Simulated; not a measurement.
Pa2+, 89 electrons, occupied as [Rn] 5f2 6d1. All-electron calculation, scalar-relativistic Kohn-Sham, exchange-only LDA, spin-polarised, spherical densities, point nucleus; open shells are filled with parallel spins first (spin-orbit coupling, left out, can overturn this in heavy ions). Program: a radial shooting solver on a logarithmic mesh with Libxc functionals.

Radial electron density D(r) = 4 pi r^2 rho(r):

r (bohr),D(r) (e/bohr),spin D(r)
0.001018,21.50,-0.0000658
0.001194,26.43,-0.0000804
0.001391,31.98,-0.0000967
0.001619,38.46,-0.000115
0.0019,46.35,-0.000138
0.002211,54.88,-0.000162
0.002575,64.37,-0.000187
0.003021,75.23,-0.000216
0.003517,86.10,-0.000245
0.004128,97.66,-0.000275
0.004805,108.2,-0.000303
0.005594,117.5,-0.000330
0.006564,125.2,-0.000360
0.007642,129.7,-0.000395
0.008897,131.0,-0.000444
0.01044,128.9,-0.000526
0.01215,124.5,-0.000651
0.01415,119.2,-0.000842
0.0166,115.4,-0.00112
0.01933,116.2,-0.00145
0.0225,123.2,-0.00178
0.02641,137.4,-0.00195
0.03074,154.6,-0.00170
0.03579,170.1,-0.000766
0.042,178.1,0.00128
0.04889,174.0,0.00438
0.05692,160.7,0.00855
0.0668,145.7,0.0140
0.07776,141.0,0.0209
0.09126,150.5,0.0323
0.1062,165.4,0.0520
0.1237,170.6,0.0867
0.1451,154.9,0.144
0.169,127.0,0.215
0.1967,106.3,0.287
0.2308,106.3,0.332
0.2687,118.3,0.315
0.3128,121.0,0.229
0.3671,102.3,0.0941
0.4274,73.65,-0.000656
0.4975,51.04,0.0300
0.5839,40.73,0.257
0.6797,37.45,0.625
0.7913,32.71,1.02
0.9286,24.71,1.32
1.081,17.50,1.44
1.258,12.85,1.41
1.477,10.08,1.31
1.719,7.974,1.18
2.018,5.607,1.02
2.349,3.485,0.842
2.734,1.885,0.643
3.209,0.8694,0.430
3.736,0.3810,0.255
4.349,0.1548,0.128
5.103,0.05329,0.0495
5.941,0.01614,0.0157
6.917,0.003815,0.00379
8.117,0.0005967,0.000596

D(r) has 4 maxima, at r = 0.00876, 0.0430, 0.120, 0.298 bohr, and minima at 0.0176, 0.0759, 0.213 bohr, inside which lie 1.84, 10.85, 30.17 electrons.

The run behind this needed 0.39 s of wall time on one thread (processor not recorded).
